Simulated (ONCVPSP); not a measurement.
Scattering properties, ONCV potential for mercury (Hg)

Hg, optimised norm-conserving Vanderbilt (ONCV), made with ONCVPSP 4.0.1 (PBE, fully relativistic). Core [Kr] 4d10 4f14 5s2, reference 5p6 5d10 6s2. Waves: 6s: rc 1.75 bohr, ncon 3, nbas 6, qcut 3.3 1/bohr, 3 projectors, debl 3.7 Ha; 5p: rc 1.45 bohr, ncon 5, nbas 9, qcut 11 1/bohr, 2 projectors, debl 3.2 Ha; 5d: rc 1.90 bohr, ncon 5, nbas 9, qcut 9.4 1/bohr, 2 projectors, debl 0.7 Ha. Local part: polynomial inside 1.00 bohr (lpopt 5, dvloc0 0 Ha). Core correction: Teter function, fcfact 3.75, rcfact 1.5.

Open shells are filled in proportion to 2j + 1.

The phase is arctan(r·R′/R) of the radial function R(r), unwrapped; energies in Ha, scanned from -4 to 5 Ha. A pole is an energy at which the radial function vanishes at the test radius. The pseudo phase is shifted by a multiple of π to meet the all-electron one at the reference energy, and phase errors are pseudo minus all-electron; the curves can meet again beyond the range given. Levels narrower than the energy grid can be missing from the lists of poles.

```tsv
channel	radius (bohr)	reference energy (Ha)	poles, all-electron	poles, pseudo	unbroken range about the reference energy with phases within 0.05 rad	phase error 1 Ha above the reference energy (rad)
s	1.77	-0.25	4.20	-3.70, 4.20	above -3.4	+0.000
p3/2	1.47	-2.26	-1.10	-1.10	the whole range	-0.000
p1/2	1.47	-2.94	-2.14	-2.14	the whole range	-0.000
d5/2	1.93	-0.34	0.32	0.32	the whole range	+0.000
d3/2	1.93	-0.40	0.18	0.18	the whole range	+0.000
```

Note: ghosts flagged at negative energy: s at -432.6 eV, s at -103.0 eV; GHOST(+) flagged for s at 435.0 eV. A true bound ghost makes a file unfit for plane-wave use.

Phases in the p1/2 channel:

| E (Ha) | all-electron | pseudo |
| --- | --- | --- |
| -3.98 | 0.361 | 0.361 |
| -3.74 | -0.151 | -0.151 |
| -3.50 | -0.695 | -0.695 |
| -3.26 | -1.054 | -1.054 |
| -3.02 | -1.262 | -1.262 |
| -2.78 | -1.390 | -1.390 |
| -2.54 | -1.476 | -1.476 |
| -2.30 | -1.538 | -1.538 |
| -2.06 | -1.586 | -1.586 |
| -1.82 | -1.626 | -1.626 |
| -1.58 | -1.660 | -1.660 |
| -1.34 | -1.690 | -1.690 |
| -1.10 | -1.719 | -1.719 |
| -0.86 | -1.746 | -1.746 |
| -0.62 | -1.773 | -1.773 |
| -0.38 | -1.801 | -1.801 |
| -0.14 | -1.831 | -1.831 |
| 0.10 | -1.862 | -1.862 |
| 0.34 | -1.897 | -1.897 |
| 0.58 | -1.937 | -1.937 |
| 0.82 | -1.984 | -1.984 |
| 1.06 | -2.038 | -2.038 |
| 1.30 | -2.106 | -2.106 |
| 1.54 | -2.189 | -2.189 |
| 1.78 | -2.296 | -2.296 |
| 2.02 | -2.436 | -2.436 |
| 2.26 | -2.618 | -2.619 |
| 2.50 | -2.850 | -2.851 |
| 2.74 | -3.122 | -3.123 |
| 2.98 | -3.402 | -3.403 |
| 3.22 | -3.651 | -3.653 |
| 3.46 | -3.852 | -3.854 |
| 3.70 | -4.006 | -4.008 |
| 3.94 | -4.123 | -4.125 |
| 4.18 | -4.213 | -4.215 |
| 4.42 | -4.284 | -4.286 |
| 4.66 | -4.341 | -4.343 |
| 4.90 | -4.387 | -4.389 |

Run time: the ONCVPSP run behind this took 7.7 s (wall time) on one thread (processor not recorded).
